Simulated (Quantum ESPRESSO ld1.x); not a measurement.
Results of a calculation; reference values are marked as such.
Species: Pa+. Configuration: [Rn] 5f3 7s1 (not the ground configuration). Code: ld1.x of Quantum ESPRESSO 7.5. Model: scalar-relativistic Kohn-Sham, LDA (Slater exchange, Perdew-Wang correlation), spin-polarised, spherical densities, point nucleus; open shells are filled with parallel spins first.

Normalised radial functions P(r) = r R(r), r in bohr:

r          6s down  7s down  5f down
0.0005515   0.0426   0.0150   0.0000
0.0006472   0.0474   0.0167   0.0000
0.0007595   0.0528   0.0186   0.0000
0.0008913   0.0586   0.0206   0.0000
0.001046    0.0649   0.0228   0.0000
0.001227    0.0716   0.0252   0.0000
0.00144     0.0787   0.0277   0.0000
0.001677    0.0857   0.0302   0.0000
0.001968    0.0933   0.0328   0.0000
0.002309    0.1008   0.0355   0.0000
0.00271     0.1081   0.0380   0.0000
0.00318     0.1148   0.0404   0.0000
0.003732    0.1205   0.0424   0.0000
0.004379    0.1244   0.0438   0.0000
0.005139    0.1261   0.0444   0.0000
0.006031    0.1245   0.0438   0.0000
0.007077    0.1189   0.0418   0.0000
0.008305    0.1081   0.0380   0.0000
0.009746    0.0913   0.0321   0.0001
0.01135     0.0689   0.0242   0.0001
0.01332     0.0384   0.0135   0.0003
0.01563     0.0009   0.0003   0.0005
0.01834    -0.0422  -0.0149   0.0008
0.02152    -0.0880  -0.0310   0.0014
0.02525    -0.1321  -0.0465   0.0025
0.02963    -0.1680  -0.0591   0.0042
0.03477    -0.1879  -0.0661   0.0071
0.04081    -0.1836  -0.0646   0.0117
0.04789    -0.1483  -0.0521   0.0190
0.0562     -0.0800  -0.0280   0.0303
0.06595     0.0161   0.0058   0.0471
0.07739     0.1240   0.0438   0.0711
0.0901      0.2140   0.0754   0.1021
0.1057      0.2647   0.0931   0.1444
0.1241      0.2424   0.0850   0.1959
0.1456      0.1352   0.0470   0.2534
0.1709     -0.0385  -0.0143   0.3101
0.2005     -0.2264  -0.0803   0.3554
0.2353     -0.3536  -0.1244   0.3759
0.2761     -0.3519  -0.1225   0.3578
0.324      -0.1954  -0.0658   0.2910
0.3803      0.0755   0.0306   0.1723
0.4463      0.3591   0.1294   0.0080
0.5237      0.5298   0.1850  -0.1860
0.6146      0.4946   0.1640  -0.3856
0.7154      0.2566   0.0703  -0.5561
0.8396     -0.1379  -0.0752  -0.6930
0.9853     -0.5517  -0.2139  -0.7727
1.156      -0.8565  -0.2897  -0.7934
1.357      -0.9792  -0.2683  -0.7632
1.592      -0.9204  -0.1481  -0.6961
1.869      -0.7378   0.0417  -0.6068
2.193      -0.5107   0.2532  -0.5086
2.573      -0.3053   0.4365  -0.4112
3.02       -0.1564   0.5534  -0.3213
3.544      -0.0678   0.5872  -0.2427
4.158      -0.0244   0.5431  -0.1770
4.841      -0.0076   0.4488  -0.1259
5.681      -0.0018   0.3236  -0.0833
6.667      -0.0003   0.2027  -0.0512
7.824      0.0000   0.1084  -0.0286
9.181      0.0000   0.0486  -0.0142
10.77      0.0000   0.0178  -0.0062
12.64      0.0000   0.0052  -0.0023

6s down: eigenvalue -48.456 eV, 5 radial nodes at r = 0.0157, 0.0643, 0.165, 0.365, 0.797 bohr, <r> = 1.52 bohr, 90 % of the charge inside 2.17 bohr. 7s down (empty): eigenvalue -8.187 eV, 6 radial nodes at r = 0.0157, 0.0643, 0.165, 0.363, 0.775, 1.81 bohr, <r> = 3.97 bohr, 90 % of the charge inside 5.73 bohr. 5f down (empty): eigenvalue -5.079 eV, 1 radial node at r = 0.449 bohr, <r> = 1.75 bohr, 90 % of the charge inside 3.02 bohr.

Run time: the calculation behind this took 1.1 s (wall time) on one thread (processor not recorded).
